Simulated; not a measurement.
Isoelectronic series with 3 electrons, all held in the configuration [He] 2s1, which need not be the ground one along the series. Method: Dirac Kohn-Sham, PBE, spin-unpolarised, spherical densities, point nucleus; computed with a radial shooting solver on a logarithmic mesh with Libxc functionals. Total energies (hartree) and orbital eigenvalues (hartree):

ion     E (hartree)      2s1/2      1s1/2
B2+       -23.36689   -1.15669   -7.76048
Al10+    -177.41436  -15.44025  -71.38692
Sc18+    -477.51800  -45.96742  -199.8488
Cu26+    -926.97246  -93.15471  -394.5223
Rb34+   -1530.88757  -157.6660  -657.5681
Rh42+   -2296.48740  -240.4503  -992.0525
I50+    -3233.57322  -342.8057  -1402.142
Pm58+    -4355.2244  -466.4758  -1893.396
Tm66+    -5678.8694  -613.7980  -2473.224
Ir74+    -7227.9648  -787.9379  -3151.584
At82+    -9034.7406  -993.2725  -3942.139
Np90+   -11144.9457  -1236.056  -4864.247
Md98+   -13626.7140  -1525.666  -5946.662
Mt106+  -16588.9907  -1877.209  -7235.219
Ts114+  -20226.3538  -2317.868  -8811.454

Timing: 15 timed runs behind this needed 0.02 to 0.03 s of wall time each (median 0.02 s), on one thread (processor not recorded).
